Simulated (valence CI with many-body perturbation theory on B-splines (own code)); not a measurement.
## E1 line list for Bh XCIV

Level of theory: configuration interaction combined with many-body perturbation theory (CI+MBPT): four valence electrons over a frozen Dirac-Fock core [Ne], a basis of 11 s, 11 p, 9 d, 7 f, 5 g, 2 h, 1 i functions for each j, with the one-electron correlation potential Σ1 (screened to all orders), the two-electron term Σ2, the three-electron term Σ3, Breit, model QED; selected single and double excitations, second order for the rest (own B-spline code, finite nucleus).

No measured spectrum was set against this ion. As an estimate, large intervals hold to a few tenths of a per cent, small ones and those within an open d or f shell to about a per cent.

Lines 201 to 250 of 274 in falling wavelength, among levels below 5958.5 eV, chosen from the strongest by gf and those to the six lowest levels. Wavelengths and rates use the calculated energies. Electric multipoles are in the length gauge, E1 and E2 with the static RPA response of the core. Weak lines are less certain than strong ones. Lines between different terms over intervals too small for the method are left out, as are lines whose strength nearly cancels. The highest levels of a list are the least certain.

Levels are named by their leading jj configuration (3d3/2^4 stands for four electrons in 3d with j = 3/2), which in mixed levels can hold well under half, so a name can repeat and another be missing. Letters in brackets count levels of one name in rising energy.

| λ vac (Å) | Upper | Lower | A (s⁻¹) | log gf | Branch % |
| --- | --- | --- | --- | --- | --- |
| 4.522 | (3s^2 3p1/2 3d3/2) J=1 | (3s^2 3p1/2^2) J=0 | 1.93e+14 | 0.25 | 100.0 |
| 4.521 | (3s 3p1/2 3d3/2^2) J=1 [b] | (3s 3p1/2^2 3d3/2) J=1 | 1.32e+14 | 0.09 | 85.8 |
| 4.521 | (3s^2 3d3/2 3d5/2) J=1 | (3s^2 3p1/2 3d5/2) J=2 | 1.58e+14 | 0.16 | 98.3 |
| 4.511 | (3s 3p1/2 3d3/2^2) J=2 [b] | (3s 3p1/2^2 3d3/2) J=1 | 3.56e+13 | -0.27 | 18.0 |
| 4.500 | (3s 3p1/2 3p3/2 3d3/2) J=2 [e] | (3s 3p1/2^2 3p3/2) J=2 | 5.75e+13 | -0.06 | 29.5 |
| 4.486 | (3s 3p1/2 3p3/2 3d3/2) J=1 [d] | (3s 3p1/2^2 3p3/2) J=2 | 1.34e+12 | -1.92 | 0.7 |
| 4.458 | (3s 3p1/2 3p3/2 3d3/2) J=2 [f] | (3s^2 3p1/2 3d3/2) J=2 | 7.10e+13 | 0.02 | 24.4 |
| 4.452 | (3s 3p1/2 3p3/2 3d3/2) J=2 [f] | (3s 3p1/2^2 3p3/2) J=1 | 9.21e+09 | -3.86 | 0.0 |
| 4.400 | (3s 3p1/2 3p3/2 3d3/2) J=2 [f] | (3s 3p1/2^2 3p3/2) J=2 | 2.78e+12 | -1.39 | 1.0 |
| 4.388 | (3s^2 3d3/2^2) J=0 [b] | (3s 3p1/2^2 3p3/2) J=1 | 1.36e+12 | -2.40 | 0.4 |
| 4.049 | (3s 3p1/2 3p3/2 3d5/2) J=2 [a] | (3s^2 3p1/2 3d3/2) J=2 | 5.57e+09 | -4.16 | 0.0 |
| 4.044 | (3s 3p1/2 3p3/2 3d5/2) J=2 [a] | (3s 3p1/2^2 3p3/2) J=1 | 9.17e+10 | -2.95 | 0.8 |
| 4.030 | (3s 3p1/2 3p3/2 3d5/2) J=3 [a] | (3s^2 3p1/2 3d3/2) J=2 | 7.28e+09 | -3.91 | 0.2 |
| 4.009 | (3s 3p1/2 3p3/2 3d5/2) J=3 [b] | (3s^2 3p1/2 3d3/2) J=2 | 1.08e+09 | -4.74 | 0.0 |
| 4.001 | (3s 3p1/2 3p3/2 3d5/2) J=2 [a] | (3s 3p1/2^2 3p3/2) J=2 | 5.18e+11 | -2.21 | 4.4 |
| 4.001 | (3s 3p1/2 3p3/2 3d5/2) J=1 [a] | (3s^2 3p1/2 3d3/2) J=2 | 1.34e+11 | -3.02 | 3.2 |
| 3.996 | (3s 3p1/2 3p3/2 3d5/2) J=1 [a] | (3s 3p1/2^2 3p3/2) J=1 | 6.14e+11 | -2.36 | 14.6 |
| 3.990 | (3s 3p1/2 3p3/2 3d5/2) J=2 [b] | (3s^2 3p1/2 3d3/2) J=2 | 5.93e+11 | -2.15 | 3.6 |
| 3.985 | (3s 3p1/2 3p3/2 3d5/2) J=2 [b] | (3s 3p1/2^2 3p3/2) J=1 | 3.50e+11 | -2.38 | 2.1 |
| 3.982 | (3s 3p1/2 3p3/2 3d5/2) J=3 [a] | (3s 3p1/2^2 3p3/2) J=2 | 2.13e+11 | -2.45 | 5.6 |
| 3.981 | (3s 3p1/2 3p3/2 3d5/2) J=3 [c] | (3s^2 3p1/2 3d3/2) J=2 | 4.20e+10 | -3.16 | 0.1 |
| 3.971 | (3s 3p1/2 3p3/2 3d5/2) J=1 [b] | (3s^2 3p1/2 3d3/2) J=2 | 4.59e+09 | -4.49 | 0.0 |
| 3.967 | (3s^2 3p3/2 3d5/2) J=2 | (3s^2 3p1/2 3p3/2) J=2 | 2.48e+11 | -2.53 | 12.8 |
| 3.966 | (3s 3p1/2 3p3/2 3d5/2) J=1 [b] | (3s 3p1/2^2 3p3/2) J=1 | 1.41e+11 | -3.00 | 0.6 |
| 3.962 | (3s 3p1/2 3p3/2 3d5/2) J=3 [b] | (3s 3p1/2^2 3p3/2) J=2 | 2.00e+09 | -4.48 | 0.0 |
| 3.954 | (3s 3p1/2 3p3/2 3d5/2) J=1 [a] | (3s 3p1/2^2 3p3/2) J=2 | 9.94e+09 | -4.16 | 0.2 |
| 3.951 | (3s^2 3p3/2 3d5/2) J=2 | (3s^2 3p1/2 3p3/2) J=1 | 5.92e+09 | -4.16 | 0.3 |
| 3.948 | (3s 3p1/2 3p3/2 3d5/2) J=2 [c] | (3s^2 3p1/2 3d3/2) J=2 | 2.42e+10 | -3.55 | 0.2 |
| 3.944 | (3s 3p1/2 3p3/2 3d5/2) J=3 [d] | (3s^2 3p1/2 3d3/2) J=2 | 6.28e+08 | -4.99 | 0.0 |
| 3.944 | (3s 3p1/2 3p3/2 3d5/2) J=2 [b] | (3s 3p1/2^2 3p3/2) J=2 | 5.59e+11 | -2.19 | 3.4 |
| 3.943 | (3s 3p1/2 3p3/2 3d5/2) J=1 [c] | (3s^2 3p1/2 3d3/2) J=2 | 3.78e+10 | -3.58 | 0.5 |
| 3.943 | (3s 3p1/2 3p3/2 3d5/2) J=2 [c] | (3s 3p1/2^2 3p3/2) J=1 | 2.04e+11 | -2.62 | 1.6 |
| 3.938 | (3s 3p1/2 3p3/2 3d5/2) J=1 [c] | (3s 3p1/2^2 3p3/2) J=1 | 5.86e+10 | -3.39 | 0.8 |
| 3.934 | (3s 3p1/2 3p3/2 3d5/2) J=3 [c] | (3s 3p1/2^2 3p3/2) J=2 | 8.74e+11 | -1.85 | 1.8 |
| 3.934 | (3s 3p1/2 3p3/2 3d5/2) J=0 | (3s 3p1/2^2 3p3/2) J=1 | 2.28e+12 | -2.28 | 29.0 |
| 3.931 | (3s^2 3p3/2 3d5/2) J=3 | (3s^2 3p1/2 3p3/2) J=2 | 7.88e+09 | -3.89 | 0.2 |
| 3.925 | (3s 3p1/2 3p3/2 3d5/2) J=1 [b] | (3s 3p1/2^2 3p3/2) J=2 | 3.92e+11 | -2.57 | 1.7 |
| 3.921 | (3s 3p1/2 3p3/2 3d5/2) J=2 [d] | (3s^2 3p1/2 3d3/2) J=2 | 1.32e+10 | -3.82 | 0.0 |
| 3.916 | (3s 3p1/2 3p3/2 3d5/2) J=2 [d] | (3s 3p1/2^2 3p3/2) J=1 | 1.92e+11 | -2.66 | 0.2 |
| 3.907 | (3s^2 3p3/2 3d5/2) J=1 | (3s^2 3p1/2 3p3/2) J=2 | 3.76e+11 | -2.59 | 11.6 |
| 3.902 | (3s 3p1/2 3p3/2 3d5/2) J=2 [c] | (3s 3p1/2^2 3p3/2) J=2 | 7.37e+10 | -3.07 | 0.6 |
| 3.899 | (3s 3p1/2 3p3/2 3d5/2) J=3 [d] | (3s 3p1/2^2 3p3/2) J=2 | 2.29e+10 | -3.44 | 0.0 |
| 3.898 | (3s 3p1/2 3p3/2 3d5/2) J=1 [c] | (3s 3p1/2^2 3p3/2) J=2 | 1.10e+10 | -4.13 | 0.1 |
| 3.892 | (3s^2 3p3/2 3d5/2) J=1 | (3s^2 3p1/2 3p3/2) J=1 | 2.08e+10 | -3.85 | 0.6 |
| 3.877 | (3s^2 3d3/2 3d5/2) J=3 | (3s^2 3p1/2 3d3/2) J=2 | 5.68e+07 | -6.05 | 0.0 |
| 3.876 | (3s 3p1/2 3p3/2 3d5/2) J=2 [d] | (3s 3p1/2^2 3p3/2) J=2 | 3.43e+11 | -2.41 | 0.3 |
| 3.861 | (3s^2 3d3/2 3d5/2) J=2 | (3s^2 3p1/2 3d3/2) J=2 | 5.38e+10 | -3.22 | 0.0 |
| 3.856 | (3s^2 3d3/2 3d5/2) J=2 | (3s 3p1/2^2 3p3/2) J=1 | 3.51e+10 | -3.41 | 0.0 |
| 3.853 | (3s^2 3d3/2 3d5/2) J=1 | (3s^2 3p1/2 3d3/2) J=2 | 1.38e+10 | -4.04 | 0.0 |
| 3.848 | (3s^2 3d3/2 3d5/2) J=1 | (3s 3p1/2^2 3p3/2) J=1 | 6.27e+09 | -4.38 | 0.0 |

Task: How does gf follow from A for the line at 3.853 Å?

Result: gf = 1.4992 × (2J+1)_upper × A / σ², with σ = 25956436 cm⁻¹ and 2J+1 = 3: gf = 9.21e-05.

The run behind this took 3.2 min on one thread of Arm Neoverse V2. The host was shared with other jobs, which can slow a run.
